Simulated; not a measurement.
Reactions of Cl2GeH4N2 (`[NH2][Ge]([NH2])([Cl])[Cl]`).

Isolated molecules relaxed with PBE0-D4/def2-TZVP; ΔE leaves out vibrations. CCSD(T)/CBS is the MP2 limit (def2-TZVPP, def2-QZVPP) plus CCSD(T) − MP2 in def2-TZVPP, frozen cores. This one scheme is used for every species, atoms too. DFT in def2-TZVPP. Open shells (•) are unrestricted, without spin–orbit coupling. Spin–orbit coupling would lower the free atoms: a little for Cl; clearly for Ge. def2 core potentials past Kr. Bonds to Ge, Mo, Y are less sure, by a few kJ/mol each and by 10 to 20 or more in all where they break to atoms, as the def2 sets lack core-valence functions. Scalar relativity is left out up to krypton. One conformer a species, not always the lowest.

```
                                                                                                                 reaction  LDA (SPW92) (kJ/mol)  CCSD(T)/def2-SVP (kJ/mol)  PBE0-D4 (kJ/mol)  r2SCAN-D4 (kJ/mol)  CCSD(T)/CBS(def2) (kJ/mol)
                              `[NH2][Ge]([NH2])([Cl])[Cl]` + `FC([SiH3])Cl` → `[NH2][Ge]([Cl])([Cl])[Cl]` + `NC(F)[SiH3]`                   -69                        -79               -69                 -67                         -60
                                                                     `[NH2][Ge]([NH2])([Cl])[Cl]` → `[Cl][Ge][Cl]` + `NN`                   268                        268               262                 275                         273
                                                   `[NH2][Ge]([NH2])([Cl])[Cl]` + HCl → `[NH2][Ge]([Cl])([Cl])[Cl]` + NH₃                   -39                        -38               -46                 -46                         -41
`[NH2][Ge]([NH2])([Cl])[Cl]` + `[NH]=[Mo](=[NH])([Cl])[Cl]` → `[NH2][Ge]([Cl])([Cl])[Cl]` + `[NH]=[Mo](=[NH])([NH2])[Cl]`                    14                         15                16                  18                          22
                              `[NH2][Ge]([NH2])([Cl])[Cl]` + `CB(C)[SiH3]` → `[CH3][Ge]([NH2])([Cl])[Cl]` + `CB(N)[SiH3]`                  -115                       -116              -109                -107                        -110
                                                  `[NH2][Ge]([NH2])([Cl])[Cl]` + CH₄ → `[CH3][Ge]([NH2])([Cl])[Cl]` + NH₃                    34                         46                32                  37                          31
            `[NH2][Ge]([NH2])([Cl])[Cl]` + `[CH3][Y]([CH3])[CH3]` → `[CH3][Ge]([NH2])([Cl])[Cl]` + `[CH3][Y]([CH3])[NH2]`                   -88                       -103               -93                 -91                         -98
                                                                 `[NH2][Ge]([NH2])([Cl])[Cl]` → 2 Cl• + Ge• + 4 H• + 2 N•                  3380                       2640              2906                2905                        2920
                                                                    `[NH2][Ge]([NH2])([Cl])[Cl]` → Cl₂ + `[NH2][Ge][NH2]`                   381                        404               390                 395                         382
```

Largest T1 diagnostic: 0.021, for `[NH]=[Mo](=[NH])([NH2])[Cl]`.

Wall-clock times of runs on species here (2 to 13 atoms): PBE0-D4/def2-TZVPP single point (18 runs), 0.2 to 6.5 s each; CCSD(T)/def2-SVP single point (18 runs), 0.1 to 15 s each; CCSD(T)/def2-QZVPP single point (6 runs), 0.95 s to 3.7 min each; MP2/def2-QZVPP single point (12 runs), 13 to 39 s each; CCSD(T)/def2-TZVPP single point (18 runs), 0.25 s to 12 min each; PBE0-D4/def2-TZVP vibrational analysis (18 runs), 1.5 s to 3.9 min each. They ran on 2 to 4 threads of various AMD EPYC, Arm Neoverse and Intel Xeon processors (where recorded). Some hosts were shared with other jobs. The program was a development build.
